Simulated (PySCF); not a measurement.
Radial density of Ra⁶⁵⁺ (radium, charge +65)

M06-L, [Ar] 3d5, high-spin 6S determinant. Computed with PySCF 2.14 in an even-tempered Gaussian basis (17 s from 19 bohr⁻², ratio 2.5; 13 p from 25 bohr⁻², ratio 2.5; 7 d from 25 bohr⁻², ratio 2.5; 4 f from 93 bohr⁻², ratio 2.7; 3 g from 140 bohr⁻², ratio 2.7), with the spin-free X2C one-electron Hamiltonian (Gaussian nucleus).

```tsv
r (bohr)	4πr²ρ (e/bohr)	4πr²(ρα − ρβ)
0.0123	120.9	0.0217
0.0208	109.5	0.2909
0.0349	151.4	2.6332
0.0587	135.7	14.7020
0.0988	94.67	37.5420
0.166	84.81	26.0988
0.280	7.144	2.0129
0.470	0.02435	0.0084
```

Densities and radii are taken from the X2C orbitals without a picture-change correction, which distorts them close to the nucleus.

Spin-orbit coupling, which splits the p, d and f shells strongly at this Z, is absent. Spin-orbit coupling is strong in this species (close to jj coupling), so the high-spin LS determinant is a model state, not a physical level.
